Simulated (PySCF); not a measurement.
**Radial density of Fm⁹⁷⁺ (fermium, charge +97)**

UHF, [He] 2s1, 2S determinant. All numbers are calculated (PySCF 2.14, scalar relativity by spin-free X2C-1e, in an uncontracted even-tempered set (17 s from 95 bohr⁻², ratio 2.2; 8 p from 140 bohr⁻², ratio 2.4; 5 d from 430 bohr⁻², ratio 2.4; 5 f from 650 bohr⁻², ratio 2.4; 4 g from 970 bohr⁻², ratio 2.4)).

```tsv
r (bohr)	4πr²ρ (e/bohr)	4πr²(ρα − ρβ)
0.0154	63.75	0.0815
0.0258	26.13	11.1328
0.0434	22.28	21.4098
0.0730	7.278	7.2734
0.123	0.2431	0.2431
0.207	0.0002225	0.0002
```

Densities and radii are taken from the X2C orbitals without a picture-change correction, which distorts them close to the nucleus.
